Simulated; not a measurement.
Input:

```yaml
crystal:
  lattice:
    - [5.96, 0.0, 0.0]
    - [-4.47, 7.742267, 0.0]
    - [0.0, 0.0, 5.62028]
  atoms:
    - { symbol: Cd, position: [0.0, 0.0, 0.0] }
    - { symbol: Cd, position: [0.1666667, 0.2222222, 0.5] }
    - { symbol: Cd, position: [0.0, 0.3333333, 0.0] }
    - { symbol: Cd, position: [0.1666667, 0.5555556, 0.5] }
    - { symbol: Cd, position: [0.0, 0.6666667, 0.0] }
    - { symbol: Cd, position: [0.1666667, 0.8888889, 0.5] }
    - { symbol: Cd, position: [0.5, 0.0, 0.0] }
    - { symbol: Cd, position: [0.6666667, 0.2222222, 0.5] }
    - { symbol: Cd, position: [0.5, 0.3333333, 0.0] }
    - { symbol: Cd, position: [0.6666667, 0.5555556, 0.5] }
    - { symbol: Cd, position: [0.5, 0.6666667, 0.0] }
    - { symbol: Cd, position: [0.6666667, 0.8888889, 0.5] }
    - { symbol: "N", position: [0.8430428, 0.1169854, 0.2643] }
basis:
  ecutwfc: 420.0
kpoints:
  mp_grid: { grid: [3, 2, 3] }
hamiltonian:
  xc: lda
scf:
  occupations: { method: gaussian, width: 0.15 }
  lower_state_search: "off"
relax:
  f_tol: 0.03
  max_steps: 60
  adjacent_minimum: "off"
```

Command:

```bash
$ dft run input.yaml --threads 4 --pin off --max-ram 10240MiB --backend cpu --events-out ev --progress --plain --runs-dir out
```

Hardware: 4 threads of Intel(R) Xeon(R) Platinum 8488C (Sapphire Rapids), on a shared host.

Task: Roughly how long does this run take, and how much memory?

Result: 26 s, with a peak of 1.1 GiB, for 6 ionic steps.
